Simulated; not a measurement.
The same substitution along the group B, Al, Ga, In.

Isolated molecules relaxed with PBE0-D4/def2-TZVP; ΔE leaves out vibrations. CBS: MP2 limit from def2 TZ/QZ plus the TZ coupled-cluster correction, frozen cores. This one scheme is used for every species. Functionals use def2-TZVPP. Elements past krypton have def2 core potentials. For Ga, In outer-core shells are correlated without core-valence functions, which leaves a few kJ/mol of doubt a bond. Scalar relativity is left out up to krypton. One conformer a species, not always the lowest.

```tsv
reaction	B2PLYP (kJ/mol)	r2SCAN-D4 (kJ/mol)	revPBE-D4 (kJ/mol)	B97M-V (kJ/mol)	CCSD(T)/CBS(def2) (kJ/mol)
`COB(F)F` + `CNCO` → `CNCOC` + `OB(F)F`	-14	-17	-19	-17	-16
`C[O][Al]([F])[F]` + `CNCO` → `CNCOC` + `[OH][Al]([F])[F]`	-21	-25	-26	-24	-24
`C[O][Ga]([F])[F]` + `CNCO` → `CNCOC` + `[OH][Ga]([F])[F]`	-23	-25	-26	-25	-24
`C[O][In]([F])[F]` + `CNCO` → `CNCOC` + `[OH][In]([F])[F]`	-25	-26	-27	-26	-26
```

Largest T1 diagnostic: 0.018, for `[OH][In]([F])[F]`.

Wall times of runs on species here: PBE0-D4/def2-TZVP vibrational analysis (10 runs), 20 s to 5.2 min each. They ran on 2 to 4 threads of various AMD EPYC, Arm Neoverse and Intel Xeon processors (where recorded). Some shared hosts; development build.
